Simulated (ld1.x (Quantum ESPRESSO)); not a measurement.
**plutonium, TM: configuration errors across variants**

ld1.x (Quantum ESPRESSO) 7.5 input, shortened:

```
&input
   title='Pu', zed=94., rel=1, dft='PBE', iswitch=3,
   config='[Rn] 5f5 6d1 7s2 7p0'
 /
 &inputp
   pseudotype=2, tm=.true., lloc=-2, rcloc=1.60,
   nlcc=.false.
 /
4
6S  1  0   2.00   0.00  1.95  1.95  0.0
6P  2  1   6.00   0.00  1.70  1.70  0.0
6D  3  2   1.00   0.00  3.00  3.00  0.0
5F  4  3   5.00   0.00  1.70  1.70  0.0
 &test
   configts(1)='5f5 6s2 6p6 6d1 7s2 7p0'
 /
```

Occupied shells without a wave of their own: 7s. They enter only through the test configuration that unscreens the potential.

All-electron excitation energies from the reference (eV): (1) 5f6 6s2 6p6 6d0 7s2 7p0 -1.826; (2) 5f6 6s2 6p6 6d0 7s1 7p0 4.501; (3) 5f6 6s2 6p6 6d0 7s0 7p0 16.221; (4) 5f7 6s2 6p6 6d0 7s0 7p0 6.586; (5) 5f6 6s1 6p6 6d0 7s2 7p0 52.252; (6) 5f6 6s2 6p5 6d0 7s2 7p0 25.053.

For the base: The 7s level has no wave, so the channel is fitted at the deeper level alone: the likely source of the large errors.

On the changes marked as counting shells twice: ld1.x takes every shell without a wave as core, so the model core holds the marked electrons as well and exchange and correlation see them twice. This cancels in the reference configuration, but the file is broken for other ones, and its errors say nothing about a proper core correction.

Tests that are not counted but printed errors over 1 eV. “base”: 5f6 6s2 6p6 6d0 7s1 7p1 (solver errors, printed error -2.1 eV). “core correction a·sin(br)/r model core inside 1.40 bohr (7s counted twice)”: 5f6 6s2 6p6 6d0 7s1 7p1 (solver errors, printed error -2.3 eV). “wave 5f (bound): rc 1.70 bohr becomes 5f (bound): rc 1.24 bohr”: 5f6 6s2 6p6 6d0 7s1 7p1 (solver errors, printed error -2.1 eV). “local potential the p channel”: 5f6 6s2 6p6 6d0 7s1 7p1 (solver errors, printed error -8.3 eV).

5 further variants failed, have other tests or too few solved ones, and are left out.

The file “base” misses its own reference levels by 0.4 eV. The file “core correction a·sin(br)/r model core inside 1.40 bohr (7s counted twice)” misses its own reference levels by 0.4 eV. The file “wave 5f (bound): rc 1.70 bohr becomes 5f (bound): rc 1.24 bohr” misses its own reference levels by 0.4 eV. The file “wave 6p (bound): rc 1.70 bohr becomes 6p (bound): rc 2.38 bohr” misses its own reference levels by 0.4 eV.

Errors AE − PS in meV (a dash: test not solved or not reliable):

```csv
change,(1),(2),(3),(4),(5),(6),bound ghosts
base,+1.3,-425,-1119,-485,-95,-197,none
core correction a·sin(br)/r model core inside 1.40 bohr (7s counted twice),-23,-614,-1707,-859,-164,-270,none
wave 5f (bound): rc 1.70 bohr becomes 5f (bound): rc 1.24 bohr,-15,-446,-1147,-534,-128,-237,none
wave 6p (bound): rc 1.70 bohr becomes 6p (bound): rc 2.38 bohr,+24,-402,-1099,-416,-93,-133,none
local potential the p channel,-63,-250,-546,-376,-83,-176,none
```

Give the same row for: wave 6d (bound): rc 3.00 bohr becomes 6d (bound): rc 2.12 bohr.

-5.4, -432, -1126, -497, -96, -201; bound ghosts: none. Not counted: 5f6 6s2 6p6 6d0 7s1 7p1 (solver errors, printed error -2.1 eV).

Run times: 6 timed runs behind this took 2.4 to 2.5 s of wall time each (median 2.5 s), on one thread (processor not recorded).
